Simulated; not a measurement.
Input file:

```yaml
crystal:
  periodic: [false, false, false]
  atoms:
    - { symbol: B, position_ang: [0.0, 0.0, 0.0] }
    - { symbol: F, position_ang: [0.0, 0.0, 1.67] }
    - { symbol: F, position_ang: [1.1431, 0.0, -0.66] }
    - { symbol: H, position_ang: [-1.0305, 0.0, -0.595] }
    - { symbol: Cl, position_ang: [0.0968, 2.0475, 0.6811] }
    - { symbol: H, position_ang: [0.0504, 1.0668, 1.6505] }
basis:
  gaussian: { orbitals: def2-SVPD }
hamiltonian:
  xc: pbe0
  dispersion: d4
relax:
  f_tol: 0.15
  max_steps: 25
  restrain:
    - { distance: [0, 4], at: 3.06, k: 30.0 }
    - { distance: [5, 1], at: 2.12, k: 30.0 }
    - { distance: [0, 1], at: 1.32, k: 30.0 }
    - { distance: [5, 4], at: 1.37, k: 30.0 }
output:
  orbitals: {}
```

Launched with:

```bash
$ dft run input.yaml --threads 2 --pin off --max-ram 3072MiB --backend cpu --events-out ev --progress --plain --runs-dir out
```

Hardware: 2 threads of Arm Neoverse V2 (shared host).

Q: Roughly how long does this run take, and how much memory?

A: 12 s, with a peak of 0.2 GiB, for 7 ionic steps.
